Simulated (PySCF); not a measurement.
HCl₃Ge, charge -1, doublet, at a GFN2-xTB geometry (a state made from the parent by changing its charge; the spin is typed, not shown lowest).

Here is a job for PySCF.
```python
from pyscf import gto, scf, dft

mol = gto.Mole()
mol.atom = '''
    Ge    0.189616    0.144657    0.116875
    Cl   -0.810130    2.365751   -0.060661
    Cl    2.014102   -1.478772    0.115746
    Cl   -1.559837   -1.163322   -0.380225
    H    -0.017991    0.068799    1.787391
'''
mol.basis = '6-31g'
mol.charge = -1
mol.spin = 1
mol.verbose = 5
mol.build()

mf = dft.UKS(mol)
mf.xc = 'r2scan'
mf.kernel()
```

Task: What <S^2> does PySCF with R2SCAN/6-31G give?

Result: 0.753

Task: What number of basis functions does R2SCAN/6-31G give?

Result: 68

Task: Estimate the HOMO energy that R2SCAN/6-31G returns for this input.

Result: -1.18 eV

Task: Estimate the Mulliken (on the basis functions themselves) charges in atom order that R2SCAN/6-31G returns for this input.

Result: Ge1 0.56, Cl2 -0.52, Cl3 -0.52, Cl4 -0.42, H5 -0.10

These values belong to the state on which the SCF converged, which isn't shown to be the lowest.
